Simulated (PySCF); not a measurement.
These compounds are isomers of formula C$_{6}$H$_{9}$ClN$_{2}$Si.

A. SMILES c1c(N)ccc([SiH2]CCl)n1
B. SMILES Nc1cccnc1[SiH2]CCl
C. SMILES CN[SiH2]c1cc(Cl)ccn1

Spectrum 1. ¹H NMR (400 MHz, computed): δ 8.30 (s, 1H), 7.45 (d, 1H), 6.94 (d, 1H), 4.75 (t, 2H), 3.57 (t, 2H), 3.45 (br s, 2H). ¹³C{¹H} NMR (computed): δ 150.7 (C), 147.2 (C), 139.8 (CH), 136.8 (CH), 121.6 (CH), 29.7 (CH2).

Spectrum 2. ¹H NMR (400 MHz, computed): δ 8.88 (d, 1H), 7.59 (s, 1H), 7.35 (d, 1H), 5.32 (s, 2H), 2.97 (s, 3H), 1.33 (br s, 1H). ¹³C{¹H} NMR (computed): δ 168.9 (C), 155.7 (CH), 155.4 (C), 135.8 (CH), 129.2 (CH), 31.3 (CH3).

Spectrum 3. ¹H NMR (400 MHz, computed): δ 8.27 (d, 1H), 7.22 (m, 1H), 6.89 (d, 1H), 4.80 (t, 2H), 3.66 (t, 2H), 3.59 (br s, 2H). ¹³C{¹H} NMR (computed): δ 153.7 (C), 145.5 (C), 144.3 (CH), 130.3 (CH), 122.3 (CH), 29.3 (CH2).

PySCF calculation with GIAO PBE0/pcSseg-1 shieldings and GFN2-xTB structure; a single conformation, gas phase, no relativistic terms, one averaged value for each set of equivalent atoms.

δ = σ(ref) − σ, references computed at the same level: ¹H (31.72 ppm) and ¹³C (186.93 ppm) vs TMS. Where no couplings were computed, multiplicities follow the n + 1 count of equivalent neighbours, and m marks all less simple cases (inequivalent or close neighbours, rings, F or P nearby). Shifts are as computed. Against solution values, carbons near 30 ppm lie about +3 ppm off and those near 130 ppm about +5 ppm; carbons on Cl a further +6 ppm. Of 1309 compounds with measured shifts, 239 miss one by over three times the rms of a fit or turn the order of signals round; such compounds aren't used in these exercises. Carbons bonded to Cl come out too deshielded. OH and NH positions are gas-phase values without hydrogen bonding to other molecules.

Task: Match each spectrum to its structure.

Result: 1–A, 2–C, 3–B.

- Spectrum 1 (A): 6 ¹³C signals; δC 147.2 is an aromatic carbon bearing nitrogen; δC 136.8 is an aromatic CH.
- Spectrum 2 (C): 6 ¹³C signals; δC 155.7 is an aromatic CH next to a ring nitrogen; δC 135.8 is an aromatic CH.
- Spectrum 3 (B): 6 ¹³C signals; δC 153.7 is an aromatic carbon bearing nitrogen; δC 144.3 is an aromatic CH next to a ring nitrogen.

Cost: 3 timed runs behind this (PBE0/pcSseg-1 NMR shielding; inputs of 19 atoms) needed 94 s to 1.9 min of wall time each, on one thread of Arm Neoverse N1. The hosts were shared with other jobs.
